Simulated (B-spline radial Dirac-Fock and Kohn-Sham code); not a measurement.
The computed values come from an atomic code on a B-spline grid: relaxed Dirac-Fock hole states (ΔSCF) with Breit and QED corrections and a finite nucleus. Free neutral atoms.

Q: Order these X-ray lines by photon energy, lowest first.
A. Po Lγ6
B. Am Lℓ
C. Nd Lγ1
D. Pt Lβ3
E. Co Kα2
F. Ta Lβ15

A: C (6598.7 eV), E (6913.9 eV), F (9637.5 eV), D (11236.0 eV), B (12369.7 eV), A (16204.4 eV).
